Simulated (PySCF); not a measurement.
## cis-Sn(SMe2)2F4: computed shieldings and shifts

cis-Sn(SMe2)2F4, C4H12F4S2Sn.

Geometry:
```json
{"atom": "Sn1", "x (Å)": "-0.619", "y (Å)": "0.025", "z (Å)": "-0.605"}
{"atom": "S2", "x (Å)": "-0.642", "y (Å)": "-0.067", "z (Å)": "2.055"}
{"atom": "C3", "x (Å)": "-1.793", "y (Å)": "-1.448", "z (Å)": "2.225"}
{"atom": "C4", "x (Å)": "-1.730", "y (Å)": "1.350", "z (Å)": "2.319"}
{"atom": "H5", "x (Å)": "-2.656", "y (Å)": "-1.270", "z (Å)": "1.570"}
{"atom": "H6", "x (Å)": "-2.089", "y (Å)": "-1.554", "z (Å)": "3.277"}
{"atom": "H7", "x (Å)": "-1.254", "y (Å)": "-2.337", "z (Å)": "1.875"}
{"atom": "H8", "x (Å)": "-2.598", "y (Å)": "1.256", "z (Å)": "1.653"}
{"atom": "H9", "x (Å)": "-2.023", "y (Å)": "1.399", "z (Å)": "3.376"}
{"atom": "H10", "x (Å)": "-1.151", "y (Å)": "2.235", "z (Å)": "2.028"}
{"atom": "F11", "x (Å)": "-0.463", "y (Å)": "0.096", "z (Å)": "-2.548"}
{"atom": "S12", "x (Å)": "2.042", "y (Å)": "-0.019", "z (Å)": "-0.665"}
{"atom": "C13", "x (Å)": "2.267", "y (Å)": "1.424", "z (Å)": "-1.727"}
{"atom": "C14", "x (Å)": "2.220", "y (Å)": "-1.374", "z (Å)": "-1.846"}
{"atom": "H15", "x (Å)": "1.591", "y (Å)": "1.336", "z (Å)": "-2.588"}
{"atom": "H16", "x (Å)": "3.319", "y (Å)": "1.496", "z (Å)": "-2.034"}
{"atom": "H17", "x (Å)": "1.970", "y (Å)": "2.292", "z (Å)": "-1.126"}
{"atom": "H18", "x (Å)": "1.551", "y (Å)": "-1.189", "z (Å)": "-2.696"}
{"atom": "H19", "x (Å)": "3.270", "y (Å)": "-1.458", "z (Å)": "-2.156"}
{"atom": "H20", "x (Å)": "1.889", "y (Å)": "-2.278", "z (Å)": "-1.320"}
{"atom": "F21", "x (Å)": "-2.559", "y (Å)": "0.056", "z (Å)": "-0.419"}
{"atom": "F22", "x (Å)": "-0.303", "y (Å)": "1.934", "z (Å)": "-0.261"}
{"atom": "F23", "x (Å)": "-0.381", "y (Å)": "-1.916", "z (Å)": "-0.407"}
```

GIAO calculations in PySCF on the PBE0-D3(BJ)/def2-SVP structure: isolated species, scalar relativity only through the core potential, equivalent atoms averaged; basis pcSseg-1 (def2-TZVP on Sn).

**Question.** Give the isotropic shieldings (ppm) with PBE0, wB97X-D.

**Answer.** 
```json
{"atoms": "S2/S12", "environment": "sulfur bonded to 2 C, Sn", "PBE0": "521", "wB97X-D": "528"}
{"atoms": "F22/F23", "environment": "fluorine bonded to Sn", "PBE0": "286.4", "wB97X-D": "295.8"}
{"atoms": "F11/F21", "environment": "fluorine bonded to Sn", "PBE0": "347.7", "wB97X-D": "353.6"}
{"atoms": "C3/C4/C13/C14", "environment": "carbon bonded to S, 3 H", "PBE0": "159.9", "wB97X-D": "160.3"}
{"atoms": "H5/H6/H7/H8/H9/H10/H15/H16/H17/H18/H19/H20", "environment": "hydrogen on a carbon bonded to S", "PBE0": "28.61", "wB97X-D": "28.76"}
{"atoms": "HOMO–LUMO gap (eV)", "environment": "–", "PBE0": "6.39", "wB97X-D": "9.89"}
```

**Question.** And the chemical shifts, against references computed in the same way?

**Answer.** 
```
                                     atoms  nucleus, reference    PBE0  wB97X-D
                                    S2/S12            ³³S, CS2     -25      -34
                                   F22/F23          ¹⁹F, CFCl3  -109.2   -108.6
                                   F11/F21          ¹⁹F, CFCl3  -170.4   -166.5
                             C3/C4/C13/C14            ¹³C, TMS    24.5     24.2
H5/H6/H7/H8/H9/H10/H15/H16/H17/H18/H19/H20             ¹H, TMS    2.65     2.62
```

**Question.** Which part of the shielding of S2/S12 depends on the functional?

**Answer.** Diamagnetic: PBE0 1061, wB97X-D 1062 ppm; paramagnetic: PBE0 -541, wB97X-D -534 ppm. The diamagnetic part, set mainly by inner electrons, hardly moves; the paramagnetic part goes with low-lying magnetically allowed excitations and carries the spread.

Sn is described by an effective core potential, so it has no shielding of its own here; spin–orbit effects on the atoms bonded to it, which can be large, are absent, and the values of these neighbours are rough. Unscaled 19F shifts against computed CFCl3 carry errors that often reach 10 to 50 ppm.

Wall time of the runs with 23 atoms in the input: PBE0/pcSseg-1 Sn:def2-TZVP NMR shielding, 54 s; wB97X-D/pcSseg-1 Sn:def2-TZVP NMR shielding, 59 s. They ran on 2 threads of Intel Xeon 6975P-C. Each time covers all that its run computed. The hosts were shared with other jobs.
